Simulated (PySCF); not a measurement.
# Trend along the halogens: MGe molecules

CCSD(T) with double-zeta basis sets in PySCF, for the lowest determinant that a PBE0 search found; no spin–orbit coupling. De refers to high-spin ground-configuration atoms.

```json
{"M": "F", "basis": "def2-SVP", "reference, frozen orbitals": "UHF, 10", "state (unpaired electrons)": "doublet (π ↑)", "Re (Å)": "1.761", "ωe (cm⁻¹)": "688", "De (eV)": "4.73"}
{"M": "Cl", "basis": "cc-pVDZ-PP/cc-pV(D+d)Z", "reference, frozen orbitals": "UHF, 9", "state (unpaired electrons)": "doublet (π ↑)", "Re (Å)": "2.203", "ωe (cm⁻¹)": "400", "De (eV)": "3.51"}
{"M": "I", "basis": "cc-pVDZ-PP", "reference, frozen orbitals": "UHF, 8", "state (unpaired electrons)": "doublet (π ↑)", "Re (Å)": "2.567", "ωe (cm⁻¹)": "239", "De (eV)": "2.68"}
{"M": "At", "basis": "cc-pVDZ-PP", "reference, frozen orbitals": "UHF, 8", "state (unpaired electrons)": "doublet (π ↑)", "Re (Å)": "2.656", "ωe (cm⁻¹)": "211", "De (eV)": "2.46"}
```

The row for M = Br is missing. Estimate Re, ωe and De as the mean of the rows for Cl and I, and compare with the calculation.

The means are 2.385 Å, 320 cm⁻¹ and 3.09 eV. UHF-CCSD(T) in cc-pVDZ-PP gives GeBr as a doublet (π ↑) with Re = 2.352 Å, ωe = 292 cm⁻¹, De = 3.15 eV, so the estimate is off by +3.3 pm, +10 % and -0.06 eV.

The rows differ in basis set, which adds steps of its own.

Correlated steps freeze the inner cores (8 to 10 orbitals); shallow outer-core shells are correlated. Correlated levels converge slowly with the basis: in double zeta they bind strong bonds too weakly, by up to about 1 eV, and carry superposition errors of some tenths. Spin–orbit coupling is left out, which matters for elements this heavy, above all for dissociation energies. States were picked by a PBE0 search and need not be the measured ground states.
